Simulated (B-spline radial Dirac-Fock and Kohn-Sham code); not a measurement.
**Pa³⁺: non-radiative channels of the L3 vacancy**

System: protactinium as Pa³⁺, configuration 1s2 2s2 2p6 3s2 3p6 3d10 4s2 4p6 4d10 4f14 5s2 5p6 5d10 5f2 6s2 6p6, inside a Watson sphere of charge -3 and radius 2 Å (a model of the Madelung potential; inside it an electron's potential energy is raised by 21.6 eV).

The computed values come from an atomic code on a B-spline grid: a relativistic independent-particle model: LDA orbitals of the hole state, radiative multipoles to third order, Auger rates from the Coulomb interaction with a continuum orbital, Dirac-Fock energies. Kinetic energies are configuration averages from the vacuum level; the two-hole energies are estimated from single-hole states.

| transition | kinetic energy (eV) | width (meV) | share (%) |
| --- | --- | --- | --- |
| L3-M1M3 | 7095.5 | 138 | 3.0 |
| L3-M2M3 | 7443.9 | 237 | 5.2 |
| L3-M3M3 | 8277.9 | 268 | 5.9 |
| L3-M3M4 | 8841.6 | 304 | 6.7 |
| L3-M3M5 | 9015.5 | 391 | 8.6 |
| L3-M4M5 | 9568.4 | 829 | 18.3 |
| L3-M5M5 | 9739.3 | 519 | 11.5 |
| L3-M4N5 | 12354.5 | 131 | 2.9 |
| L3-M5N4 | 12480.6 | 160 | 3.5 |
| L3-M5N5 | 12523.0 | 189 | 4.2 |

The listed channels hold 70 % of the non-radiative rate. Summed by principal shells, of 4.53 eV in all: LMM 63.8 %, LMN 27.1 %, LMO 4.9 %, LNN 2.7 %, LNO 1.0 %, LMP 0.4 %.
